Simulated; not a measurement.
Ts, 117 electrons, occupied as [Rn] 5f14 6d9.5 7s2 7p5 7d0.5 (fractional occupations, a model configuration).

All-electron calculation, scalar-relativistic Kohn-Sham, exchange-only r2SCAN, spin-polarised, spherical densities, finite nucleus; open shells are filled with parallel spins first (spin-orbit coupling, left out, can overturn this in heavy ions); meta-GGA in the generalised Kohn-Sham scheme; Fermi nuclear charge, rms radius 6.13 fm (estimated from 0.836 A^(1/3) + 0.57 fm). Program: a radial shooting solver on a logarithmic mesh with Libxc functionals.

Energy parts (eV):
part                   energy
total             -1439137.47
kinetic            1989543.89
electron-nucleus  -3910444.33
Hartree             501736.43
exchange            -19973.47

Orbitals (lengths in bohr, moments of r in powers of bohr; <r^-3> diverges for s and p1/2):
orbital  occ.  eigenvalue (eV)   <r^-3>
1s up       1        -217495.2        -
1s down     1        -217495.2        -
2s up       1        -45375.03        -
2s down     1        -45374.98        -
2p up       3        -32890.51   144600
2p down     3        -32890.46   144600
3s up       1        -12331.98        -
3s down     1        -12331.96        -
3p up       3        -9016.997    38900
3p down     3        -9016.978    38900
3d up       5        -7189.497     3162
3d down     5        -7189.460     3162
4s up       1        -3628.969        -
4s down     1        -3628.921        -
4p up       3        -2557.232    11540
4p down     3        -2557.199    11540
4d up       5        -1860.625    891.2
4d down     5        -1860.581    891.2
4f up       7        -1239.628    208.4
4f down     7        -1239.581    208.5
5s up       1        -998.6349        -
5s down     1        -998.5023        -
5p up       3        -640.5962     3372
5p down     3        -640.4897     3372
5d up       5        -381.4128    235.6
5d down     5        -381.3115    235.6
6s up       1        -213.2876        -
6s down     1        -212.9757        -
5f up       7        -146.6784    43.12
5f down     7        -146.5310    43.15
6p up       3        -109.8662    762.9
6p down     3        -109.3735    764.8
6d up       5         -36.1110    37.87
6d down   4.5         -35.4566    38.12
7s up       1         -28.8701        -
7s down     1         -27.8827        -
7p up       3          -9.0468    90.79
7p down     2          -7.9622    88.98
7d up     0.5          -0.2403  0.04939

The highest occupied level is 7d up at -0.240 eV. The spin density at the nucleus is -137.66 e/bohr^3 (1s -4.44, 2s -4.00, 3s 7.06, 4s 8.71, 5s -0.52, 6s -60.26, 7s -84.20).

Run on one thread of a shared host, so times are rough (Arm Neoverse N1): 0.46 s of CPU time, 0.46 s wall, 11 iterations on 2440 mesh points.
